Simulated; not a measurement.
Lr41+, configuration [Kr] 4d10 4f14 5s2 (the NIST ground configuration).

Method: non-relativistic Kohn-Sham, PBE, spin-polarised, spherical densities, point nucleus; relativity is left out, which matters for an element this heavy; computed with a radial shooting solver on a logarithmic mesh with Libxc functionals.

Energy parts (eV):
part                       energy
total                  -889855.17
kinetic                 889747.11
electron-nucleus      -2016417.79
Hartree                 249473.02
exchange-correlation    -12657.51

Orbitals (lengths in bohr, moments of r in powers of bohr; <r^-3> diverges for s and p1/2; r(max) is where P^2 peaks):
| orbital | occ. | eigenvalue (eV) | <r^-3> | r(max) | <r^2> |
|---|---|---|---|---|---|
| 1s | 2 | -128476.9 | - | 0.009744 | 0.0002874 |
| 2s | 2 | -23982.49 | - | 0.05255 | 0.004372 |
| 2p | 6 | -23338.16 | 40070 | 0.04061 | 0.003200 |
| 3s | 2 | -7298.367 | - | 0.1408 | 0.02577 |
| 3p | 6 | -6976.215 | 9348 | 0.1316 | 0.02336 |
| 3d | 10 | -6375.997 | 1724 | 0.1020 | 0.01746 |
| 4s | 2 | -2917.245 | - | 0.3004 | 0.1082 |
| 4p | 6 | -2761.810 | 2647 | 0.2959 | 0.1068 |
| 4d | 10 | -2471.662 | 459.4 | 0.2812 | 0.1017 |
| 4f | 14 | -2068.500 | 128.2 | 0.2315 | 0.08690 |
| 5s | 2 | -1543.632 | - | 0.5642 | 0.3486 |
| 5p | 0 | -1471.400 | 961.4 | 0.5693 | 0.3570 |
| 6s | 0 | -965.5916 | - | 0.9271 | 0.8616 |

The highest occupied level is 5s at -1543.6 eV. Virial ratio -V/T = 2.00012.

Timing: the calculation behind this took 0.2 s (wall time) on one thread (processor not recorded).
